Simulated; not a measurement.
Values are calculated unless marked as measured or tabulated.
Q: The mean radii <r> (bohr) of the occupied orbitals of an atom or ion are listed with their occupations. Level of theory: scalar-relativistic Kohn-Sham, PBE, spin-polarised, spherical densities, point nucleus (a radial shooting solver on a logarithmic mesh with Libxc functionals).

orbital  occ.      <r>
1s down     1  0.01320
1s up       1  0.01320
2s up       1  0.05542
2s down     1  0.05542
2p up       3  0.05200
2p down     3  0.05200
3s up       1   0.1431
3s down     1   0.1430
3p up       3   0.1479
3p down     3   0.1479
3d up       5   0.1347
3d down     5   0.1347
4s up       1   0.3091
4s down     1   0.3091
4p up       3   0.3340
4p down     3   0.3341
4d up       5   0.3462
4d down     5   0.3462
4f up       7   0.3405
4f down     7   0.3404
5s up       1   0.6395
5s down     1   0.6381
5p up       3   0.7214
5p down     3   0.7194
5d up       5   0.8427
5d down     5   0.8401
6s up       1    1.394
6s down     1    1.405
6p up       3    1.702
6p down     3    1.727
5f up       5    1.281

Name the element and its charge. Open shells, if any, are filled with parallel spins first.

A: Z = 94, plutonium, charge +3: Pu3+ in [Rn] 5f5. The 1s radius gives Z: for a bare nucleus <r> = (2 gamma + 1)/(2Z) with gamma = sqrt(1 - (Z/c)^2), 0.01306 bohr for Z = 94, and screening makes it slightly larger (0.01320 here). The occupations add up to 91, and the charge is Z minus that.

The run behind this took 0.4 s on one thread (processor not recorded).
